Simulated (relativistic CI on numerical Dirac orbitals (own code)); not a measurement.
Electric-dipole lines of Lr LVII

Computed by Dirac-Coulomb-Breit CI, KLI orbitals optimised for each configuration, model QED, unscaled Slater integrals (own radial code, finite nucleus).

CI space (outside the closed core [Ar] 3d10): 4s2 4p6 4d10 4f, 4s2 4p6 4d9 4f2, 4s2 4p5 4d10 4f2, 4s2 4p6 4d10 5s, 4s2 4p4 4d10 4f3, 4s2 4p6 4d10 5p, 4s 4p6 4d10 4f2, 4s2 4p6 4d9 4f 5s, 4s2 4p6 4d8 4f2 5s, 4s2 4p6 4d10 5d, 4s2 4p6 4d9 5s2, 4s2 4p6 4d9 4f 5p, 4s2 4p6 4d10 5f, 4p6 4d10 4f3, 4s2 4p6 4d9 5s 5p, 4s2 4p6 4d10 5g. Levels of other configurations are missing.

```
λ vac (Å)                         Lower                            Upper   A (s⁻¹)  E lower (eV)  E upper (eV)
   24.631   4s2 4p6 4d10 4f 2F°_5/2 [1]      4s2 4p6 4d9 4f2 2F_5/2 [97]  1.24e+13         0.000       503.367
   24.744   4s2 4p6 4d10 4f 2F°_5/2 [1]      4s2 4p6 4d9 4f2 2F_5/2 [94]  1.60e+12         0.000       501.060
   24.789   4s2 4p6 4d10 4f 2F°_7/2 [2]     4s2 4p6 4d9 4f2 2D_5/2 [108]  1.24e+13        29.429       529.582
   24.823   4s2 4p6 4d10 4f 2F°_5/2 [1]      4s2 4p6 4d9 4f2 2D_3/2 [93]  1.17e+13         0.000       499.479
   24.877   4s2 4p6 4d10 4f 2F°_7/2 [2]     4s2 4p6 4d9 4f2 2F_7/2 [107]  1.31e+13        29.429       527.817
   25.321   4s2 4p6 4d10 4f 2F°_7/2 [2]     4s2 4p6 4d9 4f2 2G_9/2 [105]  8.66e+12        29.429       519.080
   25.941   4s2 4p6 4d10 4f 2F°_5/2 [1]      4s2 4p6 4d9 4f2 2G_7/2 [82]  5.48e+12         0.000       477.946
   26.135   4s2 4p6 4d10 4f 2F°_5/2 [1]      4s2 4p6 4d9 4f2 4G_7/2 [77]  9.34e+11         0.000       474.407
   27.440   4s2 4p6 4d10 4f 2F°_5/2 [1]      4s2 4p6 4d9 4f2 4H_7/2 [68]  5.50e+11         0.000       451.844
   29.426    4s2 4p6 4d9 4f2 4F_5/2 [3]   4s2 4p5 4d10 4f2 4G°_7/2 [113]  5.32e+11       339.374       760.714
   29.659  4s2 4p6 4d9 4f2 4I_15/2 [52]  4s2 4p5 4d10 4f2 2I°_13/2 [147]  1.83e+12       409.939       827.974
   29.664    4s2 4p6 4d9 4f2 4H_9/2 [7]   4s2 4p5 4d10 4f2 4H°_9/2 [116]  8.60e+11       347.990       765.952
   29.664  4s2 4p6 4d9 4f2 2L_17/2 [23]  4s2 4p5 4d10 4f2 2K°_15/2 [128]  2.60e+12       377.967       795.925
   29.667  4s2 4p6 4d9 4f2 2K_15/2 [36]  4s2 4p5 4d10 4f2 2I°_13/2 [140]  1.83e+12       390.830       808.748
   29.671    4s2 4p6 4d9 4f2 2D_5/2 [8]   4s2 4p5 4d10 4f2 4F°_5/2 [117]  8.87e+11       349.577       767.442
   29.707  4s2 4p6 4d9 4f2 4I_13/2 [25]  4s2 4p5 4d10 4f2 4H°_11/2 [129]  1.97e+12       378.715       796.067
   29.713   4s2 4p6 4d9 4f2 2K_13/2 [6]  4s2 4p5 4d10 4f2 2I°_11/2 [114]  2.68e+12       345.609       762.878
   29.717    4s2 4p6 4d9 4f2 4G_7/2 [5]   4s2 4p5 4d10 4f2 4G°_7/2 [113]  1.11e+12       343.497       760.714
   29.722  4s2 4p6 4d9 4f2 4K_17/2 [45]  4s2 4p5 4d10 4f2 4I°_15/2 [144]  2.58e+12       400.601       817.744
   29.736  4s2 4p6 4d9 4f2 4K_15/2 [17]  4s2 4p5 4d10 4f2 4I°_13/2 [123]  2.62e+12       371.167       788.117
   29.800  4s2 4p6 4d9 4f2 2I_13/2 [38]  4s2 4p5 4d10 4f2 2I°_13/2 [140]  1.11e+12       392.694       808.748
   29.814   4s2 4p6 4d9 4f2 4I_11/2 [9]   4s2 4p5 4d10 4f2 4H°_9/2 [116]  1.95e+12       350.089       765.952
   29.820  4s2 4p6 4d9 4f2 4H_13/2 [21]  4s2 4p5 4d10 4f2 4G°_11/2 [125]  2.40e+12       375.427       791.202
   29.834   4s2 4p6 4d9 4f2 4F_9/2 [16]   4s2 4p5 4d10 4f2 4G°_9/2 [122]  8.11e+11       371.112       786.692
   29.835   4s2 4p6 4d9 4f2 4F_9/2 [16]   4s2 4p5 4d10 4f2 4G°_7/2 [121]  1.18e+12       371.112       786.683
   29.837    4s2 4p6 4d9 4f2 4F_5/2 [3]   4s2 4p5 4d10 4f2 4G°_5/2 [112]  1.12e+12       339.374       754.910
   29.848  4s2 4p6 4d9 4f2 4H_13/2 [47]  4s2 4p5 4d10 4f2 4G°_11/2 [145]  2.33e+12       405.474       820.865
   29.854    4s2 4p6 4d9 4f2 4F_3/2 [4]   4s2 4p5 4d10 4f2 4G°_5/2 [112]  1.27e+12       339.611       754.910
   29.858  4s2 4p6 4d9 4f2 2H_11/2 [26]   4s2 4p5 4d10 4f2 2H°_9/2 [127]  1.28e+12       379.371       794.617
   29.896    4s2 4p6 4d9 4f2 2D_5/2 [8]   4s2 4p5 4d10 4f2 4D°_3/2 [115]  1.39e+12       349.577       764.292
   29.902   4s2 4p6 4d9 4f2 4F_9/2 [37]   4s2 4p5 4d10 4f2 4D°_7/2 [136]  1.96e+12       392.084       806.720
   29.917   4s2 4p6 4d9 4f2 2D_5/2 [15]   4s2 4p5 4d10 4f2 2P°_3/2 [120]  2.83e+12       370.787       785.215
   29.918   4s2 4p6 4d9 4f2 2H_9/2 [13]   4s2 4p5 4d10 4f2 2G°_7/2 [119]  2.42e+12       358.026       772.433
   29.980  4s2 4p6 4d9 4f2 4H_11/2 [32]   4s2 4p5 4d10 4f2 4G°_9/2 [130]  1.53e+12       384.914       798.474
   30.005   4s2 4p6 4d9 4f2 4G_7/2 [11]   4s2 4p5 4d10 4f2 4F°_5/2 [117]  1.67e+12       354.226       767.442
   30.035  4s2 4p6 4d9 4f2 4H_11/2 [19]   4s2 4p5 4d10 4f2 4G°_9/2 [122]  1.62e+12       373.887       786.692
   30.036   4s2 4p6 4d9 4f2 4I_11/2 [9]  4s2 4p5 4d10 4f2 2I°_11/2 [114]  6.16e+11       350.089       762.878
   30.040    4s2 4p6 4d9 4f2 4H_9/2 [7]   4s2 4p5 4d10 4f2 4G°_7/2 [113]  1.44e+12       347.990       760.714
   30.136    4s2 4p6 4d9 4f2 4G_7/2 [5]   4s2 4p5 4d10 4f2 4G°_5/2 [112]  7.60e+11       343.497       754.910
   30.438   4s2 4p6 4d10 4f 2F°_5/2 [1]      4s2 4p6 4d9 4f2 2G_7/2 [50]  1.69e+12         0.000       407.332
   30.470   4s2 4p6 4d10 4f 2F°_5/2 [1]      4s2 4p6 4d9 4f2 2D_3/2 [49]  1.24e+12         0.000       406.903
   30.635   4s2 4p6 4d10 4f 2F°_7/2 [2]      4s2 4p6 4d9 4f2 4P_5/2 [63]  9.67e+11        29.429       434.138
   30.900   4s2 4p6 4d10 4f 2F°_7/2 [2]      4s2 4p6 4d9 4f2 4F_7/2 [62]  1.17e+12        29.429       430.670
   31.137   4s2 4p6 4d10 4f 2F°_5/2 [1]      4s2 4p6 4d9 4f2 4G_5/2 [44]  9.28e+11         0.000       398.193
   31.171   4s2 4p6 4d10 4f 2F°_7/2 [2]      4s2 4p6 4d9 4f2 2H_9/2 [61]  7.52e+11        29.429       427.182
```

Terms are leading LS components. Brackets give the number of a level in order of energy, since labels repeat. The list gives strong lines, with weight on those to low levels, without lines whose two gauges differ by over a factor of 2.5, among the lowest 200 of 1911 levels, so that lines to higher ones, which can be the strongest, are missing. Levels whose partners in the same complex of configurations lie outside the list can be far off, and so can their lines. Rates are taken at the computed energies, electric ones in the length gauge.

At this charge energies of transitions that change n are usually good to better than 1 %, and those within a shell (Δn = 0) to a few per cent.

LS names give the leading component of a level, which can be under half, so a name can repeat, a term be missing and a line seem to break the LS rules.

Run time: the calculation behind this took 1.2 s (wall time) on one thread (processor not recorded).
